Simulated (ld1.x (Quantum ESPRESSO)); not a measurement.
gadolinium PAW: all-electron and pseudo phase curves

gadolinium, PAW, made with ld1.x (Quantum ESPRESSO) 7.5 (PBE, fully relativistic). Core [Kr] 4d10, reference 4f7 5s2 5p6 5d1 6s2 6p0. Waves: 5s (bound): rcut 1.70, rcutus 1.85 bohr; 6s (bound): rcut 1.70, rcutus 1.85 bohr; 5p (bound): rcut 2.05, rcutus 2.45 bohr; 6p (bound, empty): rcut 2.05, rcutus 2.45 bohr; 5d (bound): rcut 2.00, rcutus 2.50 bohr; 5d channel at 2.25 Ry: rcut 2.00, rcutus 2.50 bohr; 4f (bound): rcut 1.00, rcutus 1.10 bohr; 4f channel at 0.3 Ry: rcut 1.00, rcutus 1.10 bohr. Local part: all-electron potential smoothed inside 1.15 bohr (lloc = -1). Core correction: Bessel-smoothed model core inside 0.90 bohr. Augmentation charge: BESSEL, radius 0.75 bohr.

Open shells are filled in proportion to 2j + 1 (rel_dist='average').

The phase is arctan(r·u′/u) with u = r·R(r), unwrapped; energies in Ry, scanned from -6 to 5 Ry. A pole is an energy at which the radial function vanishes at the test radius. The pseudo phase is shifted by a multiple of π to meet the all-electron one at the reference energy, and phase errors are pseudo minus all-electron; the curves can meet again beyond the range given. Levels narrower than the energy grid can be missing from the lists of poles.

```
channel  radius (bohr)  reference energy (Ry)  poles, all-electron  poles, pseudo  unbroken range about the reference energy with phases within 0.05 rad  phase error 1 Ry above the reference energy (rad)
      s           2.71                  -0.30          -3.56, 3.42    -3.56, 3.38                                                        the whole range                                             -0.001
   p1/2           2.71                  -0.11          -2.02, 4.63    -1.69, 1.50                                                            -1.3 to 0.4                                             -1.011
   p3/2           2.71                  -0.09                -1.63    -1.68, 1.19                                                            -2.0 to 0.4                                             -1.609
   d3/2           2.71                  -0.20                 0.79           0.78                                                              below 3.4                                             -0.001
   d5/2           2.71                  -0.18                 0.86           0.86                                                              below 3.5                                             -0.001
   f5/2           2.71                  -0.67          -0.63, 3.95    -0.63, 3.94                                                        the whole range                                             +0.000
   f7/2           2.71                  -0.61          -0.58, 3.97    -0.58, 3.97                                                        the whole range                                             +0.000
```

The ghost test of this file was not conclusive.

Phases in the p1/2 channel:

```tsv
E (Ry)	all-electron	pseudo
-6.00	1.405	1.410
-5.48	1.395	1.401
-4.96	1.383	1.391
-4.44	1.366	1.377
-3.92	1.343	1.358
-3.40	1.303	1.326
-2.88	1.204	1.248
-2.36	-0.451	-0.312
-1.84	-1.657	-1.544
-1.32	-1.764	-1.820
-0.80	-1.837	-1.853
-0.28	-1.925	-1.926
0.24	-2.072	-2.089
0.76	-2.410	-2.943
1.28	-3.298	-4.556
1.80	-4.107	-4.835
2.32	-4.404	-4.988
2.84	-4.535	-5.168
3.36	-4.610	-5.488
3.88	-4.660	-6.166
4.40	-4.698	-6.938
4.92	-4.730	-7.319
```

The run behind this needed 4.1 s on one thread (processor not recorded).
